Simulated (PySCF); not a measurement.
## ¹⁷O chemical shifts

Isolated molecule, one conformer, fast rotation and ring inversion assumed for equivalent nuclei, non-relativistic Hamiltonian. GIAO PBE0/pcSseg-1 shieldings; GFN2-xTB geometry; PySCF 2.14.0 with density-fitted response routines.

Shieldings were converted by a linear fit to measured shifts: ¹⁷O (scatter 10.7 ppm rms, 12.2 ppm with the 3 outliers that the fit left out vs liquid water, solution or neat liquid). A few per cent of atoms miss by over 2 rms, more outside the fitted compound classes.

Give the ¹⁷O shifts of `CC[P@@H](=S)CCOC`, `CC(C)P1(=O)C=CCC=C1`, `[SiH3]OC[SiH2]O[SiH2]Cl`, `CC[P@H](=S)CCCO`, `OCC(F)(F)C(F)(F)F`, `CO[SiH2]O[SiH2][SiH2]Cl`.

Answers


| compound | environment | δ (ppm) |
| --- | --- | --- |
| CC[P@@H](=S)CCOC | ether oxygen | -16.1 |
| CC(C)P1(=O)C=CCC=C1 | P=O oxygen | 26.1 |
| [SiH3:1][O:2][CH2:3][SiH2:4][O:5][SiH2:6][Cl:7] | O5: oxygen bonded to 2 Si | 5.7 |
| [SiH3:1][O:2][CH2:3][SiH2:4][O:5][SiH2:6][Cl:7] | O2: oxygen bonded to C, Si | -53.9 |
| CC[P@H](=S)CCCO | alcohol oxygen | -8.6 |
| OCC(F)(F)C(F)(F)F | alcohol oxygen | -37.4 |
| [CH3:1][O:2][SiH2:3][O:4][SiH2:5][SiH2:6][Cl:7] | O4: oxygen bonded to 2 Si | -9.9 |
| [CH3:1][O:2][SiH2:3][O:4][SiH2:5][SiH2:6][Cl:7] | O2: oxygen bonded to C, Si | -24.1 |

Timing: 6 timed runs behind this (PBE0/pcSseg-1 NMR shielding; inputs of 12 to 23 atoms) took 21 s to 3.1 min of wall time each (median 80 s), on one thread of Arm Neoverse V2 or Intel Xeon Platinum 8259CL (where recorded). Some hosts were shared, so the times are rough.
